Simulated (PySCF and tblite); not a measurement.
Results of a calculation; reference values are marked as such.
C₆H₈O₂, numbered as in [CH3:1][O:2][C@H:3]1[CH:4]=[CH:5][C:6](=[O:7])[CH2:8]1.

The ensemble was built from 90 distance-geometry starts (ETKDG and KDG, MMFF94s, GFN2-xTB) and rests on PBE0-D3(BJ)/def2-SVP geometries. Weights use CAM-B3LYP-D3(BJ)/def2-TZVP (IEF-PCM, chloroform) energies plus GFN2-xTB zero-point and thermal terms (modes under about 100 cm⁻¹ blended into free rotors). Symmetry numbers and mirror images are counted. Conformers within 3 kcal/mol (GFN2-xTB free energy) were kept, 8 at most. Programs: PySCF with density fitting and tblite.

Rotational constants are equilibrium values for the commonest isotopes; dipoles come from the energy level named and are polarised by its solvent model.

Torsions listed: C1–O2–C3–C8. The 5-ring runs over atoms 3–4–5–6–8.

| conformer | shape | symmetry |
| --- | --- | --- |
| 1 | 5-ring flat; -74° | C1 |
| 2 | 5-ring envelope (ring torsions -2, -6, 11, -12, 9°); -165° | C1 |

(1) Give the rotational constants and dipole components.

(2) Which type of transition is strongest for conformer 1?

Results:

(1) 
| conformer | A (MHz) | B (MHz) | C (MHz) | abs μa (D) | abs μb (D) | abs μc (D) | κ | Ic−Ia−Ib (u Å²) |
| --- | --- | --- | --- | --- | --- | --- | --- | --- |
| 1 | 4960 | 1352 | 1110 | 3.89 | 1.11 | 1.36 | -0.87 | -20.3 |
| 2 | 5925 | 1262 | 1086 | 4.67 | 2.08 | 1.36 | -0.93 | -20.4 |

(2) a-type, since that component is clearly the largest; the top is near-prolate.

Time and hardware: the run behind this (16 atoms in its input) took 5.2 min of wall time on one thread of Intel Xeon at 2.7 GHz. The host was shared, so the time is rough.
